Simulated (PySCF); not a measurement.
**A parent and its derivatives**

Computed, not measured: PySCF, TDDFT B3LYP/def2-SVPD, vertical, gas phase, core orbitals frozen in the response. Geometries: GFN2-xTB; one conformer of each isolated species. Triplets are in the Tamm–Dancoff approximation. 'Strongest' means the level of largest summed f among the lowest 8 singlets; it needn't be the same kind of state in each.

Parent: `Cc1n(C)c(C)nn1`, with lowest singlet excitation energy 5.64 eV, HOMO–LUMO gap 6.51 eV, lowest triplet energy 4.88 eV, oscillator strength of the strongest level 0.21. Its spectrum: 5.64 eV (f 0.000); 5.84 eV (f 0.000); 5.85 eV (f 0.001); 6.52 eV (f 0.011); 6.59 eV (f 0.009).

**Question.** Order the derivatives by their lowest singlet excitation, lowest first, with the shift from the parent.
A. CH3 replaced by CHO: `Cc1nnc(C=O)n1C`
B. CH3 replaced by Cl: `Cc1nnc(Cl)n1C`
C. CH3 replaced by CN: `Cc1nnc(C#N)n1C`

**Answer.** A (shift -1.90 eV), C (shift -1.11 eV), B (shift +0.04 eV).

| change | SMILES | Δ S1 (eV) | Δ gap (eV) | Δ T1 (eV) | Δ f (strongest) |
| --- | --- | --- | --- | --- | --- |
| CH3 replaced by Cl | Cc1nnc(Cl)n1C | +0.04 | +0.38 | -0.09 | +0.02 |
| CH3 replaced by CN | Cc1nnc(C#N)n1C | -1.11 | -0.77 | -0.92 | +0.08 |
| CH3 replaced by CHO | Cc1nnc(C=O)n1C | -1.90 | -1.51 | -1.61 | +0.14 |

S1 falls most with CH3 replaced by CHO (-1.90 eV), and it rises most with CH3 replaced by Cl (+0.04 eV). S1 is simply the lowest singlet of each species and needn't be the same kind of state throughout.

Lowest levels of each derivative:
- `Cc1nnc(Cl)n1C`: 5.68 eV (f 0.000); 6.09 eV (f 0.002); 6.25 eV (f 0.004)
- `Cc1nnc(C#N)n1C`: 4.53 eV (f 0.002); 5.61 eV (f 0.289); 6.14 eV (f 0.000)
- `Cc1nnc(C=O)n1C`: 3.74 eV (f 0.001); 3.98 eV (f 0.000); 5.15 eV (f 0.347)

Timing: 4 timed runs behind this (TDDFT B3LYP/def2-SVPD; inputs of 14 to 17 atoms) took 41 to 67 s of wall time each, on one thread of various AMD EPYC and Arm Neoverse processors (where recorded). Some hosts were shared with other jobs.
